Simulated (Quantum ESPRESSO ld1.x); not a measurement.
Question: The mean radii <r> (bohr) of the occupied orbitals of an atom or ion are listed with their occupations. Calculated with ld1.x of Quantum ESPRESSO 7.5: Dirac Kohn-Sham, relativistic LDA (MacDonald-Vosko exchange, VWN5 correlation), spin-unpolarised, spherical densities, point nucleus.

| orbital | occ. | <r> |
|---|---|---|
| 1s1/2 | 2 | 0.01184 |
| 2s1/2 | 2 | 0.04878 |
| 2p1/2 | 2 | 0.03898 |
| 2p3/2 | 4 | 0.05046 |
| 3s1/2 | 2 | 0.1272 |
| 3p1/2 | 2 | 0.1188 |
| 3p3/2 | 4 | 0.1389 |
| 3d3/2 | 4 | 0.1190 |
| 3d5/2 | 6 | 0.1247 |
| 4s1/2 | 2 | 0.2651 |
| 4p1/2 | 2 | 0.2609 |
| 4p3/2 | 4 | 0.2940 |
| 4d3/2 | 4 | 0.2828 |
| 4d5/2 | 6 | 0.2916 |
| 4f5/2 | 6 | 0.2653 |

Name the element and its charge. Open shells, if any, fill j = l - 1/2 first.

Answer: Z = 101, mendelevium, charge +49: Md49+ in [Kr] 4d10 4f6. The 1s radius gives Z: for a bare nucleus <r> = (2 gamma + 1)/(2Z) with gamma = sqrt(1 - (Z/c)^2), 0.01164 bohr for Z = 101, and screening makes it slightly larger (0.01184 here). The occupations add up to 52, and the charge is Z minus that.

Run time: the run behind this took 0.76 s of wall time on one thread of Intel Xeon at 2.6 GHz. The host was shared with other jobs.
